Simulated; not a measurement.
The same ligand exchange along the group B, Al, Ga, In.

Program: an electronic-structure code. Geometries: PBE0-D4/def2-TZVP. ΔE: electronic, gas phase. CBS: MP2 limit from def2 TZ/QZ plus the TZ coupled-cluster correction, frozen cores. This one scheme is used for every species. Functionals use def2-TZVPP. def2 core potentials past Kr. For Ga, In outer-core shells are correlated without core-valence functions, which leaves a few kJ/mol of doubt a bond. Scalar relativity is left out up to krypton. Each species was taken in one conformer, which may not be the lowest.

| reaction | B2PLYP (eV) | LDA (SPW92) (eV) | HF/CBS(def2) (eV) |
| --- | --- | --- | --- |
| `FB(F)Cl` + CH₃OH → `COB(F)F` + HCl | -0.61 | -0.62 | -0.70 |
| `[F][Al]([F])[Cl]` + CH₃OH → `C[O][Al]([F])[F]` + HCl | 0.22 | 0.23 | 0.27 |
| `[F][Ga]([F])[Cl]` + CH₃OH → `C[O][Ga]([F])[F]` + HCl | 0.59 | 0.57 | 0.72 |
| `[F][In]([F])[Cl]` + CH₃OH → `C[O][In]([F])[F]` + HCl | 0.92 | 0.89 | 1.16 |

Problem. Give the CCSD(T)/CBS values in the same order. (An estimate is asked.)

Solution. Computed: -0.61, 0.26, 0.58, 0.91 eV.

Largest T1 diagnostic: 0.017, for `C[O][In]([F])[F]`.

Wall times of runs on species here (2 to 8 atoms): PBE0-D4/def2-TZVPP single point (10 runs), 0.2 to 7 s each; PBE0-D4/def2-TZVP vibrational analysis (10 runs), 1.5 s to 5.2 min each. They ran on 2 to 4 threads of AMD EPYC 7R13 or Arm Neoverse V1 (where recorded). Some hosts were shared, and the program was a development build.
